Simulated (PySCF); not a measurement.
Predicted microwave data (PBE0/pcSseg-1 in PySCF (dipole) on a GFN2-xTB geometry, gas phase) for one isomer of C6H9NS2:

* Rotational constants: A = 1401, B = 1121, C = 681.9 MHz
* Dipole components: |μa| = 1.61 D, |μb| = 0.81 D, |μc| = 1.04 D
* Inertial defect: -70.29 u·Å²
* κ: 0.22

Problem. Which candidate fits, each taken in the one conformer that was computed?
A. `[N:1]#[C:2][CH2:3][CH:4]1[S:5][CH2:6][CH2:7][CH2:8][S:9]1` with C2–C3–C4–S5 167°, C3–C4–S5–C6 -174°, C4–S5–C6–C7 -62°, S5–C6–C7–C8 69°, C6–C7–C8–S9 -69°
B. `[CH3:1][NH:2][c:3]1[cH:4][cH:5][s:6][c:7]1[S:8][CH3:9]` with C1–N2–C3–C4 28°, S6–C7–S8–C9 80°
C. `[CH3:1][C@@H:2]1[S:3][CH2:4][CH2:5][C@@H:6]([C:7]#[N:8])[S:9]1` with C1–C2–S3–C4 175°, C2–S3–C4–C5 64°, S3–C4–C5–C6 -70°, C4–C5–C6–C7 -55°
D. `[CH3:1][S:2][c:3]1[cH:4][s:5][c:6]([CH2:7][NH2:8])[cH:9]1` with C1–S2–C3–C4 -1°, S5–C6–C7–N8 -84°, C6–C7–N8–H 61° and -57°
E. `[CH3:1][C:2]([CH3:3])([CH3:4])[S:5][C:6](=[S:7])[C:8]#[N:9]` with C2–S5–C6–S7 180°

Solution. B. It is CNc1ccsc1SC, an asymmetric top, point group C1. The candidates at the same level (rigid rotor, commonest isotopes):

```json
{"SMILES": "N#CCC1SCCCS1", "A (MHz)": "2065", "B (MHz)": "840.5", "C (MHz)": "656.2", "μa (D)": "4.61", "μb (D)": "0.91", "μc (D)": "0.48", "Δ (u·Å²)": "-75.86", "point group": "C1", "rotor": "asymmetric top"}
{"SMILES": "CSc1csc(CN)c1", "A (MHz)": "2723", "B (MHz)": "632.3", "C (MHz)": "538.7", "μa (D)": "1.51", "μb (D)": "1.06", "μc (D)": "0.59", "Δ (u·Å²)": "-46.75", "point group": "C1", "rotor": "near-prolate asymmetric top"}
{"SMILES": "CC(C)(C)SC(=S)C#N", "A (MHz)": "1931", "B (MHz)": "829.5", "C (MHz)": "666.0", "μa (D)": "4.39", "μb (D)": "1.28", "μc (D)": "0.00", "Δ (u·Å²)": "-112.16", "point group": "Cs", "rotor": "asymmetric top"}
{"SMILES": "C[C@@H]1SCC[C@@H](C#N)S1", "A (MHz)": "1575", "B (MHz)": "1107", "C (MHz)": "881.4", "μa (D)": "0.56", "μb (D)": "1.33", "μc (D)": "1.89", "Δ (u·Å²)": "-203.90", "point group": "C1", "rotor": "asymmetric top"}
{"SMILES": "CNc1ccsc1SC", "A (MHz)": "1401", "B (MHz)": "1121", "C (MHz)": "681.9", "μa (D)": "1.61", "μb (D)": "0.81", "μc (D)": "1.04", "Δ (u·Å²)": "-70.29", "point group": "C1", "rotor": "asymmetric top"}
```

`N#CCC1SCCCS1` has A 47 % too high; `CC(C)(C)SC(=S)C#N` has A 38 % too high; `C[C@@H]1SCC[C@@H](C#N)S1` has C 29 % too high; `CSc1csc(CN)c1` has A 94 % too high. No structure here is proved a minimum.

Timing: 5 timed runs behind this (PBE0/pcSseg-1 NMR shielding; inputs of 18 atoms) needed 39 s to 1.7 min of wall time each (median 48 s), on one thread of various Arm Neoverse and Intel Xeon processors (where recorded). Some hosts were shared with other jobs.
